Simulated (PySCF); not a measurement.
**Two-component Hartree-Fock for Mt⁹⁰⁺ (meitnerium, charge +90)**

Start: [Ar] 3d1; 3d5/2 filled at m_j = +5/2. Calculated with PySCF 2.14 in an even-tempered Gaussian basis (14 s from 42 bohr⁻², ratio 2.8; 13 p from 54 bohr⁻², ratio 2.8; 8 d from 54 bohr⁻², ratio 2.8; 3 f from 170 bohr⁻², ratio 3): generalised Hartree-Fock with the X2C-1e Hamiltonian and a Gaussian nucleus; one run each with spin-orbit coupling (SO) screened by Boettger's factors, then bare. This is a chosen level, not necessarily the ground level.

```
spinor shell  electrons  ε, screened SO (eV)  ε, bare SO (eV)  weight of nominal j (bare SO)  rms radius, bare SO (bohr)
       1s1/2          2            -187246.5        -187235.8                          1.000                      0.0114
       2s1/2          2             -44550.9         -44548.1                          1.000                      0.0464
       2p1/2          2             -43557.2         -43769.7                          1.000                      0.0378
       2p3/2          4             -34177.7         -34141.7                          1.000                      0.0498
       3s1/2          2             -17260.1         -17259.3                          1.000                       0.116
       3p1/2          2             -16849.1         -16903.7                          1.000                       0.108
       3p3/2          4             -14327.6         -14317.4                          1.000                       0.130
       3d5/2          1             -13443.2         -13425.5                          1.000                       0.114
```

| quantity | screened SO | bare SO |
| --- | --- | --- |
| E (hartree) | -32828.21560 | -32840.92649 |
| M_J | 5/2 | 5/2 |
| ⟨J²⟩ | 8.750 | 8.750 |
| ⟨L²⟩ | 6.379 | 6.396 |
| ⟨S²⟩ | 1.130 | 1.147 |

Each row is a mean over spinors that exchange with the open shell spreads, by up to 42.597 eV (3p3/2).

Breit and QED terms are absent; they matter most for the inner s and p1/2 levels.

Densities and radii are taken from the X2C orbitals without a picture-change correction, which distorts them close to the nucleus.
